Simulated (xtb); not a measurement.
FIn, charge +1, doublet, geometry from GFN2-xTB (such geometries of metal compounds can be far from the true shape) (a state made from the parent by changing its charge; the spin is typed, not shown lowest).

Input for xtb:
```
$ xtb mol.xyz --gfn 2 --chrg 1 --uhf 1 --json

# file mol.xyz
2

In    -0.00000000    -0.00000000    -0.35495561
F      0.00000000     0.00000000     1.93253608
```

Q: Give the total energy at the level GFN2-xTB (xtb 6.7.1).

A: -5.4764 Eh

Q: Estimate the partial charges in atom order that GFN2-xTB returns for this input.

A: In1 0.96, F2 0.04
